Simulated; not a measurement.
Species: N3+. Configuration: [He] 2s1.75 2p0.25 (fractional occupations, a model configuration).

All-electron calculation, Dirac Kohn-Sham, LDA (Slater exchange, VWN5 correlation), spin-unpolarised, spherical densities, point nucleus; open shells fill j = l - 1/2 first. Program: a radial shooting solver on a logarithmic mesh with Libxc functionals.

Energy parts (hartree):
part                      energy
total                  -50.65524
kinetic                 50.52366
electron-nucleus      -110.87096
Hartree                 14.43638
exchange-correlation    -4.74433

Orbitals (lengths in bohr, moments of r in powers of bohr; <r^-3> diverges for s and p1/2; r(max) is where P^2 peaks; r(90%) holds 90 % of the orbital's charge):
| orbital | occ. | eigenvalue (hartree) | <r^-3> | r(90%) | <r^4> | r(max) |
|---|---|---|---|---|---|---|
| 1s1/2 | 2 | -16.43169 | - | 0.413 | 0.01343 | 0.1490 |
| 2s1/2 | 1.75 | -2.48495 | - | 1.72 | 3.616 | 0.9256 |
| 2p1/2 | 0.25 | -2.09295 | - | 1.69 | 3.383 | 0.8019 |
| 2p3/2 | 0 | -2.09161 | 5.685 | 1.69 | 3.391 | 0.8025 |

The highest occupied level is 2p1/2 at -56.952 eV. The density falls to 0.001 e/bohr^3 at r = 2.42 bohr. Summed over all electrons, <r^2> = 3.006 bohr^2, which gives a Langevin (diamagnetic) susceptibility term of -2.38 x 10^-6 cm^3/mol.

Timing: the calculation behind this took 0.04 s of wall time on one thread (processor not recorded).
